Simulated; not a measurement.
Ideal-gas functions of H4PSSbSi, SMILES `S[SiH]1[PH][SbH]1` at 298.15 K and 1 bar, from a frequency run at PBE0-D4/def2-TZVP.

Molar mass 216.92 g/mol, point group C1 (symmetry number 1), electronic degeneracy 1, moments of inertia 170.863, 512.408, 623.5 u Å². Harmonic wavenumbers (cm⁻¹, unscaled): 101, 133, 179, 268, 300, 424, 459, 490, 564, 582, 658, 731, 751, 771, 1959, 2229, 2385, 2702.

Use S(trans) = R[1.5 ln M + 2.5 ln T − 1.1517]; rotational temperatures θ = 24.2544 K / I; S(rot) = R[ln(√π/σ · √(T³/θAθBθC)) + 1.5]; for each mode x = 1.438777 ν̃/T, S = R[x/(eˣ − 1) − ln(1 − e⁻ˣ)] and H = RT x/(eˣ − 1); 1 cm⁻¹ = 0.0119627 kJ/mol; R = 8.31446 J/(mol·K).

Task: By hand: the entropy, in J/(mol·K).

Result: Translation 175.9. Rotation: θ = 0.142, 0.0473, 0.0389 K, giving 122.6. Vibration, mode by mode: 14.37, 12.14, 9.79, 6.73, 5.93, 3.68, 3.22, 2.86, 2.16, 2.02, 1.51, 1.14, 1.05, 0.97, 0.01, 0.00, 0.00, 0.00, in all 67.6. Electronic 0.0. Sum 366.1 J/(mol·K).

Task: By hand: H − E and G − E in kJ/mol, counted from the electronic energy.

Result: Zero-point energy ½ × 15686 × 0.0119627 = 93.8; thermal vibration 11.6; translation, rotation and pV give 4 RT = 9.9. H − E = 115.3 kJ/mol, and G − E = 115.3 − 298.15 × 366.1/1000 = 6.1 kJ/mol.

Vibration gives 18 % of the entropy, 26.5 J/(mol·K) of it from the modes under 150 cm⁻¹: soft modes count most, and the harmonic formula is weakest for them. The sum counts one conformer and one mirror image; others add a mixing term.

Wall times of runs on this molecule (8 atoms): PBE0-D4/def2-TZVP relaxation, 31 s; PBE0-D4/def2-TZVP vibrational analysis, 2.7 min. They ran on 4 threads (processor not recorded). The program was a development build.
